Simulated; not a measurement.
Reaction (redistribution): `O[Si]1([SnH3])CO1` + `C=C[SiH2]O[SiH3]` → `O[Si]1(O[SiH3])CO1` + `C=C[SiH2][SnH3]`

Calculated with an electronic-structure code (gas phase, PBE0-D4/def2-TZVP geometries, no zero-point term in ΔE). CBS: MP2 limit from def2 TZ/QZ plus the TZ coupled-cluster correction, frozen cores. Functionals use def2-TZVPP. B3LYP here is the variant with VWN-RPA as its local correlation; programs differ in this. def2 core potentials past Kr. For Sn outer-core shells are correlated without core-valence functions, which leaves a few kJ/mol of doubt a bond. One conformer a species, not always the lowest.

`O[Si]1([SnH3])CO1`:

```xyz
11

O    -0.394   -2.003   -0.654
Si    0.245   -0.558   -0.229
Sn   -1.393    1.032    0.917
C     1.775   -0.040   -1.025
O     1.784   -0.530    0.380
H    -1.102   -2.366   -0.121
H    -0.597    2.491    1.282
H    -2.728    1.358   -0.095
H    -1.985    0.336    2.359
H     2.095    0.995   -1.114
H     2.299   -0.715   -1.699
```

`C=C[SiH2]O[SiH3]`:

```xyz
13

C    -2.117    0.253    0.078
C    -1.501   -0.484    0.998
Si    0.341   -0.524    1.196
O     1.038    0.447    0.079
Si    1.726    0.529   -1.400
H    -3.198    0.263   -0.028
H    -1.562    0.884   -0.611
H    -2.110   -1.094    1.664
H     0.842   -1.917    1.033
H     0.732   -0.038    2.545
H     2.943    1.375   -1.320
H     2.095   -0.831   -1.876
H     0.768    1.137   -2.359
```

`O[Si]1(O[SiH3])CO1`:

Cartesian coordinates in Å:
```
O 0.422 2.419 -0.056
Si -0.024 0.880 -0.296
O 0.691 0.039 0.869
Si 1.007 -1.490 1.387
C -1.473 0.324 -1.187
O -0.086 0.284 -1.814
H 0.187 3.045 -0.743
H 2.273 -1.967 0.779
H -0.104 -2.397 1.003
H 1.135 -1.449 2.862
H -2.139 0.990 -1.731
H -1.889 -0.676 -1.074
```

`C=C[SiH2][SnH3]`:

```xyz
12

C    -0.150    1.427   -1.938
C    -0.448    0.264   -1.364
Si    0.711   -0.644   -0.228
Sn   -0.219   -0.677    2.164
H     0.814    1.907   -1.792
H    -0.852    1.950   -2.580
H    -1.432   -0.164   -1.548
H     2.034    0.038   -0.240
H     0.891   -2.053   -0.676
H    -1.801   -1.326    2.187
H    -0.296    0.904    2.808
H     0.748   -1.625    3.206
```

| level | ΔE (kJ/mol) | difference from CCSD(T)/CBS |
| --- | --- | --- |
| B3LYP-D4 | -22.3 | 3.0 |
| ωB97X-V | -23.5 | 1.8 |
| B2PLYP | -24.1 | 1.2 |
| PBE | -20.7 | 4.6 |
| B3LYP | -23.1 | 2.2 |
| HF/def2-TZVPP | -31.1 | -5.8 |
| MP2/def2-TZVPP | -26.0 | -0.7 |
| CCSD/def2-TZVPP | -28.1 | -2.8 |
| MP2/def2-QZVPP | -25.0 | 0.3 |
| HF/CBS(def2) | -30.7 | -5.4 |
| CCSD(T)/CBS | -25.3 | 0 |

Largest T1 diagnostic among the species: 0.014.

From PBE to PBE0 (25 % exact exchange), in def2-TZVPP and without D4, ΔE moves by −4.2 kJ/mol. In def2-TZVPP, CCSD(T) changes the Hartree–Fock value by +4.2 kJ/mol (the triples alone add +1.2 kJ/mol) and MP2 changes it by +5.1 kJ/mol.

CCSD(T)/CBS has its own doubt, a few kJ/mol and more with outer-core shells, so smaller differences from it don't rank the levels.

Wall times of runs on species here (11 to 13 atoms): PBE0-D4/def2-TZVPP single point (4 runs), 2.3 to 4 s each on 2 to 4 threads, plus one NVIDIA H100 GPU for one of the runs; B3LYP-D4/def2-TZVPP single point (4 runs), 2.9 to 7 s each on 2 to 4 threads, plus one NVIDIA H100 GPU for one of the runs; wB97X-V/def2-TZVPP single point (4 runs), 3.3 to 11 s each on 2 to 4 threads, plus one NVIDIA H100 GPU for one of the runs; PBE0-D4/def2-TZVP relaxation (4 runs), 15 s to 1.7 min each on 2 to 4 threads, plus one NVIDIA H100 GPU for one of the runs; CCSD(T)/def2-TZVPP single point (4 runs), 4.8 s to 4.2 min each on 2 to 4 threads, plus one NVIDIA H100 GPU for one of the runs; PBE0-D4/def2-TZVP vibrational analysis (2 runs), 2.5 to 3.6 min each on 4 threads. They ran on various AMD EPYC and Intel Xeon processors (where recorded). Some hosts and some GPUs were shared, so the times are rough. The program was a development build.
